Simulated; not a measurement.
Two isomers of C2H8B2: A = `BCBC`, B = `BB(C)C`.

Gas-phase electronic energies from the program, PBE0-D4/def2-TZVP geometries. CBS: MP2 limit from def2 TZ/QZ plus the TZ coupled-cluster correction, frozen cores. Functionals use def2-TZVPP. B3LYP here is the variant with VWN-RPA as its local correlation; programs differ in this. Each species was taken in one conformer, which may not be the lowest.

Q: Which isomer does CCSD(T)/CBS put lower? Give the gap. (Estimate.)

A: Computed: A, by 7.5 kcal/mol.

Q: Give E(B) − E(A) in kcal/mol with B3LYP, CCSD(T)/def2-SVP, B2PLYP, BLYP-D4, ωB97M-V, PBE-D4, PBE0-D4. (Estimate.)

A: The calculation gave: B3LYP 6.5, CCSD(T)/def2-SVP 8.3, B2PLYP 7.4, BLYP-D4 6.1, ωB97M-V 7.9, PBE-D4 6.0, PBE0-D4 6.6. None reverses the order clearly.

Q: Does the order hold for the free energy at 298.15 K (harmonic terms from PBE0-D4)? (An estimate is asked.)

A: Computed: Yes: G(B) − G(A) = +8.1 kcal/mol, for one conformer each.

Largest T1 diagnostic: 0.011.

At CCSD(T), def2-SVP lies +0.7 kcal/mol from the extrapolated value and def2-TZVPP +0.1 kcal/mol. Leaving LDA and LC-ωPBE aside and taking each functional with its dispersion term where it has one, the values, not all of them listed here, spread over 2.2 kcal/mol, from B97M-V to ωB97M-V. LDA lies +1.0 kcal/mol from PBE without D4.

Wall times of runs on species here (12 atoms): BLYP-D4/def2-TZVPP single point (2 runs), 2.3 to 3.5 s each; PBE0-D4/def2-TZVPP single point (2 runs), 2.7 to 4 s each; wB97M-V/def2-TZVPP single point (2 runs), 12 to 17 s each; CCSD(T)/def2-TZVPP single point (2 runs), 5.7 to 8.6 min each. They ran on 2 threads of Arm Neoverse V1 or Arm Neoverse V2. The hosts were shared, and the program was a development build.
